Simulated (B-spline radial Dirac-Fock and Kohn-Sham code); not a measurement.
## Core and valence levels of Pa⁸²⁺

System: the Pa⁸²⁺ ion, configuration [He] 2s2 2p5; nuclear rms radius 5.6995 fm (A = 231).

Input file task.json (cfg lists n, l and occupation; rrms is the nuclear radius in fm):

```json
{"items": [{
  "Z": 91,
  "q": 82,
  "cfg": [[1, 0, 2], [2, 0, 2], [2, 1, 5]],
  "A": 231,
  "rrms": 5.6995,
  "do": ["binding"]
}]}
```

Launch: `python xray_run.py task.json out`

Calculated with a radial B-spline solver, using relaxed Dirac-Fock hole states (ΔSCF) with Breit and QED corrections and a finite nucleus. Electron correlation is not included. Energies are counted from the vacuum level.

All terms are in eV, carry their sign (relaxation lowers the binding energy) and add up to the binding energy; ⟨r⟩ is the mean radius of the orbital in the initial state.

```csv
subshell,−ε (Koopmans),relaxation,Breit,self-energy,vacuum polarisation,binding energy,⟨r⟩ (bohr)
K (1s),122440.0,-24.34,-424.89,-329.04,80.79,121742.5,0.014
L1 (2s),29539.1,-2.69,-50.76,-56.03,13.16,29442.7,0.056
"L2,3 (2p)",26413.6,-3.23,-56.03,-6.13,0.42,26348.6,0.055
```

For the deepest level, K (1s), the Breit terms make up -0.349 % of the binding energy, QED -0.204 % and orbital relaxation -0.020 %.

Going to the tabulated ground configuration of the next ion removes an electron from L2,3 (2p), computed at 26348.6 eV. NIST lists 25080 ± 170 eV as the ionisation energy of this species (theoretical), -1268.63 eV from the computed value. Where a p, d or f shell is open in either ion the computed value averages over both j values and all terms, while the table refers to the lowest levels; that difference holds spin-orbit splitting (largest in heavy or highly charged ions), term energies where several electrons share open shells, and correlation, and it can reach 10 % or more.
